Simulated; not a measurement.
The mean radii <r> (bohr) of the occupied orbitals of an atom or ion are listed with their occupations. All-electron calculation, scalar-relativistic Kohn-Sham, r2SCAN, spin-polarised, spherical densities, finite nucleus; meta-GGA in the generalised Kohn-Sham scheme; Fermi nuclear charge, rms radius of each element as measured or else 0.836 A^(1/3) + 0.57 fm. Program: a radial shooting solver on a logarithmic mesh with Libxc functionals.

| orbital | occ. | <r> |
|---|---|---|
| 1s up | 1 | 0.01457 |
| 1s down | 1 | 0.01457 |
| 2s up | 1 | 0.06119 |
| 2s down | 1 | 0.06119 |
| 2p up | 3 | 0.05640 |
| 2p down | 3 | 0.05640 |
| 3s up | 1 | 0.1577 |
| 3s down | 1 | 0.1577 |
| 3p up | 3 | 0.1610 |
| 3p down | 3 | 0.1610 |
| 3d up | 5 | 0.1463 |
| 3d down | 5 | 0.1463 |
| 4s up | 1 | 0.3438 |
| 4s down | 1 | 0.3438 |
| 4p up | 3 | 0.3683 |
| 4p down | 3 | 0.3683 |
| 4d up | 5 | 0.3840 |
| 4d down | 5 | 0.3840 |
| 4f up | 7 | 0.3878 |
| 4f down | 7 | 0.3877 |
| 5s up | 1 | 0.7332 |
| 5s down | 1 | 0.7336 |
| 5p up | 3 | 0.8255 |
| 5p down | 3 | 0.8255 |
| 5d up | 5 | 0.9926 |
| 5d down | 5 | 0.9881 |
| 6s up | 1 | 1.636 |
| 6s down | 1 | 1.623 |
| 6p up | 3 | 1.931 |
| 6p down | 1 | 1.936 |

Name the element and its charge. Open shells, if any, are filled with parallel spins first.

Answer. Z = 88, radium, charge +4: Ra4+ in [Hg] 6p4. The 1s radius gives Z: for a bare nucleus <r> = (2 gamma + 1)/(2Z) with gamma = sqrt(1 - (Z/c)^2), 0.01439 bohr for Z = 88, and screening makes it slightly larger (0.01457 here). The occupations add up to 84, and the charge is Z minus that.

Run time: the run behind this needed 0.35 s (wall time) on one thread (processor not recorded).
